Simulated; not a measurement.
Reactions of BClH$_{4}$SSi, SMILES `S[SiH2]BCl`.

Computed with an electronic-structure code on PBE0-D4/def2-TZVP structures; ΔE is electronic, products minus reactants. CCSD(T)/CBS is the MP2 limit (def2-TZVPP, def2-QZVPP) plus CCSD(T) − MP2 in def2-TZVPP, frozen cores. This one scheme is used for every species, atoms too. DFT in def2-TZVPP. Open shells (•) are unrestricted, without spin–orbit coupling. Spin–orbit coupling would lower the free atoms: a little for B, Cl, S, Si. For Se outer-core shells are correlated without core-valence functions, so the limit isn't a true one: a few kJ/mol of doubt a bond, and 10 to 20 or more in all where bonds break to atoms. Scalar relativity is left out up to krypton. Each species was taken in one conformer, which may not be the lowest.

```csv
reaction,HF/CBS(def2) (eV),B2PLYP (eV),PBE0-D4 (eV),CCSD/CBS(def2) (eV),CCSD(T)/CBS(def2) (eV)
`S[SiH2]BCl` + `[SiH3]C1=CC1` → `S[SiH2]C1=CC1` + `[SiH3]BCl`,-0.04,-0.03,-0.02,-0.03,-0.03
`S[SiH2]BCl` + H–F → `FB[SiH2]S` + HCl,-0.58,-0.45,-0.35,-0.37,-0.34
`S[SiH2]BCl` → `SBCl` + `[SiH2]`,1.77,1.87,2.11,1.93,1.97
`S[SiH2]BCl` + H₂ → `[SiH3]S` + `BCl`,-0.73,-0.45,-0.30,-0.42,-0.36
`S[SiH2]BCl` + `CS[SiH]1CC1` → `CS[SiH2]BCl` + `S[SiH]1CC1`,0.02,0.02,0.01,0.00,0.00
`S[SiH2]BCl` + `CCBS` → `SBBCl` + `CC[SiH2]S`,-0.08,-0.05,-0.02,-0.05,-0.04
`S[SiH2]BCl` + CH₄ → `CB[SiH2]S` + HCl,0.98,1.02,0.97,0.96,0.98
`S[SiH2]BCl` + `CBCF` → `FCBCl` + `CB[SiH2]S`,0.01,0.02,0.01,0.01,0.02
`S[SiH2]BCl` → B• + Cl• + 4 H• + S• + Si•,19.30,25.12,25.56,25.10,25.48
`S[SiH2]BCl` + `[SiH3][SeH]` → `[SiH3][Se]BCl` + `[SiH3]S`,-0.92,-0.97,-0.92,-0.95,-0.97
```

Largest T1 diagnostic: 0.015, for `SBBCl`.

Wall-clock times of runs on species here (2 to 13 atoms): PBE0-D4/def2-TZVPP single point (24 runs), 0.05 to 4.3 s each; MP2/def2-QZVPP single point (15 runs), 5.5 to 32 s each; PBE0-D4/def2-TZVP relaxation (24 runs), 0.15 s to 2.2 min each; PBE0-D4/def2-TZVP vibrational analysis (21 runs), 0.15 s to 4.3 min each. They ran on 2 to 4 threads of various AMD EPYC, Arm Neoverse and Intel Xeon processors (where recorded). Some hosts were shared, so the times are rough. The program was a development build.
